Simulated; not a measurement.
Starting geometry of a relaxation: [ZrCl3(OH)]+ (intended: bonds Zr1–Cl2, Zr1–Cl3, Zr1–Cl4, Zr1–O5, O5–H6), bond Zr1-Cl2 stretched by 1.4 A.

```xyz
6

Zr     0.0654    -0.1886     0.0646
Cl     3.0772     1.5078    -1.1491
Cl     0.7561    -0.9948     2.0654
Cl     0.0417    -2.0645    -1.2018
O     -1.5157     0.7160     0.0907
H     -2.4246     1.0243     0.1300
```
Charge +1, spin multiplicity 2.

What does the optimisation end at, by PBE0/def2-TZVP with def2 ECPs, unrestricted?

After 20 energy evaluations the energy has fallen by 26.8 kcal/mol and the intended bonds are there. Against the start: Newly counted as bonds: Zr1–Cl2 (3.66 → 2.43 Å). The end point (Cs): minimum.

Final geometry:
```xyz
6

Zr     0.1274    -0.2747    -0.1490
Cl     2.2025     0.9830    -0.1841
Cl     1.3851    -0.5290     1.9107
Cl    -0.0282    -2.0916    -1.5198
O     -1.4169     0.7331    -0.0239
H     -2.2698     1.1795    -0.0342
```

At the end point <S²> = 0.76. Spin–orbit coupling is left out, which matters for heavy atoms. The multiplicity was held at 2; other spin states were not compared, and one may lie lower. Bonds are judged by distance (1.2 times the sum of covalent radii, 1.32 for bridging hydrogen, 1.5 where pieces are held stiffly; atoms across a flat four-ring of two O, N, S or halogen bridges, and doubly bridged s-block atoms, are not joined).
